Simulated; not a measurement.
The cluster BeC4⁺. The state is a doublet with charge 1. Geometry PBE0-D4/def2-TZVP, that of the neutral singlet; atoms count from 1.

Cartesian coordinates in Å:
```
Be -0.316 -0.785 0.373
C 0.195 0.416 1.549
C 0.111 0.307 -0.916
C -0.335 -0.765 -1.383
C 0.345 0.827 0.376
```

The charge 1 doublet is spin-contaminated (final ⟨S²⟩ up to 0.88, 0.75 for a pure state). The structure comes from a short search, and lower isomers may exist.

Estimate the Mulliken populations from the PBE0/def2-TZVP orbitals of the program.


```tsv
atom	charge (e)	spin (α − β)
Be1	0.34	-0.11
C2	0.13	0.61
C3	0.21	-0.05
C4	0.13	0.61
C5	0.21	-0.05
```
Mulliken values and Mayer orders depend strongly on the basis.

Where does the spin sit?

Summed by element: Be -0.11, C 1.11, of 1 unpaired in all. Largest on single atoms: C4 0.61, C2 0.61, Be1 -0.11.

And the Mayer bond orders between bonded heavy atoms (over 0.3)?

Be1–C2 0.74 (1.76 Å); Be1–C3 0.53 (1.74 Å); Be1–C4 0.74 (1.76 Å); Be1–C5 0.53 (1.74 Å); C2–C5 2.08 (1.25 Å); C3–C4 2.08 (1.25 Å); C3–C5 1.12 (1.41 Å). Values over 0.3 also appear between atoms too far apart for a bond (C2–C4 0.32 at 3.21 Å); they arise where an orbital or an unpaired electron spreads over both atoms.
